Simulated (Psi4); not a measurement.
C$_{3}$H$_{9}$CdISi, singlet, geometry from GFN2-xTB (such geometries of metal compounds can be far from the true shape) (core potentials on Cd, I).

Input for Psi4:
```
memory 2 GB

molecule {
0 1
Cd    0.64658011   -0.32997445    0.63765473
I     0.08583211    2.28715560   -0.09068767
Si   -0.59921512   -2.26916450   -0.39668123
C    -2.46064805   -1.90062855   -0.07302408
C    -0.20466876   -4.05374023    0.18306006
C    -0.27600319   -2.13841870   -2.28976077
H    -3.10719491   -2.53713120   -0.67067727
H    -2.72220622   -2.06006858    0.97143832
H    -2.70375839   -0.86655257   -0.31929605
H    -0.39500091   -4.18211290    1.24442928
H     0.83259057   -4.31556449   -0.00312212
H    -0.82488533   -4.76847039   -0.35086361
H     0.73705754   -2.44516749   -2.54270750
H    -0.40775282   -1.11428844   -2.64034445
H    -0.95686553   -2.76608928   -2.85795123
}

set {
  basis def2-sv(p)
}

energy('cam-b3lyp')
print_variables()
```

Problem. What total energy does CAM-B3LYP/def2-SV(P) (Psi4 1.11) give?

Solution. -874.4246 Eh

Problem. What nuclear repulsion energy does CAM-B3LYP/def2-SV(P) give?

Solution. 499.0366 Eh

Problem. What is the computed dipole moment (CAM-B3LYP/def2-SV(P))?

Solution. 4.83 D
